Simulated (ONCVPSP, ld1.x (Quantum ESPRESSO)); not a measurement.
## Hardness and transferability of assorted potentials

Generated with ld1.x 7.5 (TM, RRKJ, ultrasoft, PAW), atompaw 4.2 or ONCVPSP 4.0.1. The cutoff is in Ry: for ld1.x and atompaw files where the sum of valence levels is converged to 10 mRy in a Bessel basis, for ONCV files where the hardest occupied wave has 1 mHa per electron of residual kinetic energy. The error is the largest all-electron minus pseudo excitation energy over each file’s own test configurations (ionisations up to +4, promotions, holes and added fractions of an electron), all of which were solved. The labels leave out finer settings (local radius, basis sizes, second energies), which also bear on the numbers. Spin-polarised tests are not counted. The rows are a selection from randomly drawn settings: files with unsolved tests, undetermined cutoffs or missed reference levels are left out.

A true bound ghost makes a file unfit for plane-wave use even where its test errors are small: the radial tests pick states by their node count and pass the ghost by.

```csv
element,potential,cutoff (Ry),largest error (meV),bound ghosts
Li,"ONCV, BLYP, non-relativistic, rc 1.05/1.05 (sp), local smoothed, core correction no, reference 1s2 2s1, qcut 9.2/9.4, projectors 2/2",74,+920,none
Cl,"ONCV, PBE, scalar-relativistic, rc 1.10/1.10/0.90 (spd), local smoothed, core correction no, reference 3s2 3p5, qcut 6.1/6/8.9, projectors 1/3/2",276,+184,p
Sc,"ONCV, LDA (Perdew-Wang 92), scalar-relativistic, rc 2.05/1.20/1.60 (spd), local smoothed, core correction yes, reference 3s2 3p6 3d1 4s1, qcut 7/5.8/10.9, projectors 2/3/2",76,+29,none
Rh,"TM semilocal, PBE, scalar-relativistic, rc 2.85/2.65/2.10/2.90 (spdf), local f, core correction no, reference 4d8 5s0.75 5p0.25",45,-42,none
Cs,"ONCV, PBE, scalar-relativistic, rc 2.95/2.45/2.40 (spd), local smoothed, core correction yes, reference 5s2 5p6 6s1, qcut 4.1/5.3/3.6, projectors 2/1/1",21,-197,none
Eu,"ONCV, PBE, scalar-relativistic, rc 2.25/2.95/2.30 (spd), local smoothed, core correction yes, reference 5s2 5p6 5d1 6s1.75 6p0.25, qcut 6.9/5.6/5.9, projectors 2/2/3",25,+12,none
Tl,"ONCV, PBEsol, scalar-relativistic, rc 1.35/1.65/1.80/1.85 (spdf), local smoothed, core correction yes, reference 5s2 5p6 5d10 6s2, qcut 8.2/7.5/8.4/5.3, projectors 3/2/2/1",54,-28,none
Np,"ONCV, PBE, scalar-relativistic, rc 2.45/2.00/2.45/1.35 (spdf), local f, core correction yes, reference 5f4 6s2 6p6 6d1 7s1.5, qcut 5.9/3.7/3.9/9.6, projectors 2/2/2/0",97,-48,s
```

Task: Fill in the row for Ge: ONCV, PBE, scalar-relativistic, rc 1.65/2.00 (sp), local s, core correction no, reference 4s1.75 4p2.25, qcut 4.7/4.5, projectors 0/2.

Result: cutoff 17 Ry, largest error +43 meV, bound ghosts: p.

Timing: 9 timed runs behind this needed 2.3 to 6.5 s of wall time each (median 4.2 s), on one thread (processor not recorded).
